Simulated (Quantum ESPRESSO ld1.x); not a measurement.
Question: The aim is neutral berkelium in [Rn] 5f9 7s2. What will ld1.x (Quantum ESPRESSO 7.5) do with this input?

```
 &input
    zed=97.0,
    iswitch=1,
    rel=1,
    lsd=1,
    dft='PZ',
    config='[Rn] 5f9 7s2',
    verbosity='high',
    beta=0.01,
    prefix='ld1',
    max_out_wfc=37,
    file_charge='ld1.rho',
 /
```

Answer: Not converged. So little new potential is mixed in that the limit of 200 iterations comes first; the energy is off by -0.02175 hartree.

Output (excerpt):

```
     Program LD1 v.7.5 starts

     Message from routine scf:
     warning: convergence not achieved
     --------------------------- All-electron run ----------------------------

     scalar relativistic calculation

     atomic number is 97.00
     dft =PZ   lsd =1 sic =0 latt =0  beta=0.01 tr2=1.0E-14
     Exchange-correlation= PZ
                           (   1   1   0   0   0   0   0)
     mesh =2149 r(mesh) = 100.41273 a.u. xmin = -8.00 dx = 0.00800
     1 Ry =  13.60569312 eV, c = 137.03599908

     n l     nl                  e(Ry)          e(Ha)          e(eV)
     1 0     1S 1( 1.00)   -9722.034231792   -4861.017115896-132275.0142890
     2 0     2S 1( 1.00)   -1855.540432851    -927.770216425 -25245.9137067
     2 1     2P 1( 3.00)   -1509.244763461    -754.622381731 -20534.3210991
     3 0     3S 1( 1.00)    -476.285896487    -238.142948243  -6480.1997464
     3 1     3P 1( 3.00)    -381.468875284    -190.734437642  -5190.1484531
     4 0     4S 1( 1.00)    -124.941093083     -62.470546542  -1699.9101709
     4 1     4P 1( 3.00)     -94.067089709     -47.033544855  -1279.8479556
     3 2     3D 1( 5.00)    -306.322630647    -153.161315324  -4167.7317092
     5 0     5S 1( 1.00)     -28.409148654     -14.204574327   -386.5261585
     5 1     5P 1( 3.00)     -18.606142504      -9.303071252   -253.1494651
     4 2     4D 1( 5.00)     -65.499846311     -32.749923155   -891.1708085
     6 0     6S 1( 1.00)      -4.092458129      -2.046229064    -55.6807294
     5 2     5D 1( 5.00)      -8.996752371      -4.498376186   -122.4070519
     4 3     4F 1( 7.00)     -36.044669724     -18.022334862   -490.4127150
     6 1     6P 1( 3.00)      -1.810642867      -0.905321433    -24.6350512
     5 3     5F 1( 7.00)      -0.346899633      -0.173449817     -4.7198100
     7 0     7S 1( 1.00)      -0.313883729      -0.156941864     -4.2706057
     1 0     1S 2( 1.00)   -9722.034280478   -4861.017140239-132275.0149514
     2 0     2S 2( 1.00)   -1855.537820494    -927.768910247 -25245.8781638
     2 1     2P 2( 3.00)   -1509.242273843    -754.621136921 -20534.2872262
     3 0     3S 2( 1.00)    -476.243772548    -238.121886274  -6479.6266210
     3 1     3P 2( 3.00)    -381.424890464    -190.712445232  -5189.5500091
     4 0     4S 2( 1.00)    -124.909849415     -62.454924707  -1699.4850792
     4 1     4P 2( 3.00)     -94.038164187     -47.019082094  -1279.4544038
     3 2     3D 2( 5.00)    -306.286839753    -153.143419876  -4167.2447493
     5 0     5S 2( 1.00)     -28.275537372     -14.137768686   -384.7082844
     5 1     5P 2( 3.00)     -18.440147994      -9.220073997   -250.8909948
     4 2     4D 2( 5.00)     -65.468038995     -32.734019497   -890.7380479
     6 0     6S 2( 1.00)      -3.918487315      -1.959243658    -53.3137359
     5 2     5D 2( 5.00)      -8.805044907      -4.402522454   -119.7987389
     4 3     4F 2( 7.00)     -36.000371906     -18.000185953   -489.8100125
     6 1     6P 2( 3.00)      -1.685192054      -0.842596027    -22.9282059
     5 3     5F 2( 2.00)      -0.167984116      -0.083992058     -2.2855403
     7 0     7S 2( 1.00)      -0.296051363      -0.148025681     -4.0279840

     final scf error:  1.4E-06 reached in 201 iterations

     Etot =  -64123.912983 Ry,  -32061.956491 Ha, -872450.281886 eV
     Total magnetization:    5.00 Bohr mag.

     Ekin =   77429.379362 Ry,   38714.689681 Ha, 1053480.374309 eV
     Encl = -164231.981759 Ry,  -82115.990880 Ha,-2234489.944797 eV
     Eh   =   23688.477202 Ry,   11844.238601 Ha,  322298.151355 eV
     Exc  =   -1009.787787 Ry,    -504.893894 Ha,  -13738.862753 eV
```

Run on one thread of a shared host, so times are rough (Intel(R) Xeon(R) Processor @ 2.60GHz): 3.5 s of CPU time, 8 s wall, 201 iterations on 2149 mesh points, peak memory 30 MiB.
